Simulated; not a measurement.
Reactions of CH₅BTe (`CB[TeH]`).

Gas-phase electronic energies from the program, PBE0-D4/def2-TZVP geometries. CCSD(T)/CBS is the MP2 limit (def2-TZVPP, def2-QZVPP) plus CCSD(T) − MP2 in def2-TZVPP, frozen cores. This one scheme is used for every species. DFT in def2-TZVPP. Elements past krypton have def2 core potentials. For In, Se, Te outer-core shells are correlated without core-valence functions, which leaves a few kJ/mol of doubt a bond. Scalar relativity is left out up to krypton. Each species was taken in one conformer, which may not be the lowest.

```
                                                     reaction  CCSD(T)/CBS(def2) (kJ/mol)
        `CB[TeH]` + `C[BH][InH2]` → `[InH2][BH][TeH]` + `CBC`                         -24
          `CB[TeH]` + `B1N[SiH2]1` → `[TeH]B1N[SiH2]1` + `BC`                          25
  `CB[TeH]` + `[InH2][CH]1BO1` → `[InH2][BH][TeH]` + `CC1BO1`                           ?
                           `CB[TeH]` + CH₃NH₂ → `CBNC` + H₂Te                         -70
                      `CB[TeH]` + `OCF` → `OC(F)[TeH]` + `BC`                         127
             `CB[TeH]` + `O[SiH](O)F` → `CBO[SiH](O)F` + H₂Te                           ?
   `CB[TeH]` + `C[CH2][AlH][SH]` → `C[CH2][AlH][TeH]` + `CBS`                         -25
    `CB[TeH]` + `N[SiH2]C=[Se]` → `CB[SiH2]N` + `[Se]=C[TeH]`                         122
                `CB[TeH]` + `NCB(O)O` → `OB(O)[TeH]` + `CBCN`                           ?
`CB[TeH]` + `BS[SiH2][SiH2]C` → `BS[SiH2]BC` + `C[SiH2][TeH]`                          35
```

(1) Fill in the missing values. (An estimate is asked.)

Largest T1 diagnostic: 0.016, for `[InH2][CH]1BO1`.

Answers

(1) The program gave: `CB[TeH]` + `[InH2][CH]1BO1` → `[InH2][BH][TeH]` + `CC1BO1`: +10.5 kJ/mol; `CB[TeH]` + `O[SiH](O)F` → `CBO[SiH](O)F` + H₂Te: -57.6 kJ/mol; `CB[TeH]` + `NCB(O)O` → `OB(O)[TeH]` + `CBCN`: +58.6 kJ/mol.

Wall times of runs on species here (3 to 14 atoms): PBE0-D4/def2-TZVPP single point (28 runs), 0.25 to 8.5 s each on 2 to 4 threads; MP2/def2-QZVPP single point (24 runs), 4.3 to 55 s each on 2 to 4 threads; PBE0-D4/def2-TZVP relaxation (28 runs), 1.4 s to 2.5 min each on 2 to 4 threads; PBE0-D4/def2-TZVP vibrational analysis (22 runs), 1.5 s to 6.4 min each on 2 threads. They ran on various AMD EPYC, Arm Neoverse and Intel Xeon processors (where recorded). Some hosts were shared, so the times are rough. The program was a development build.
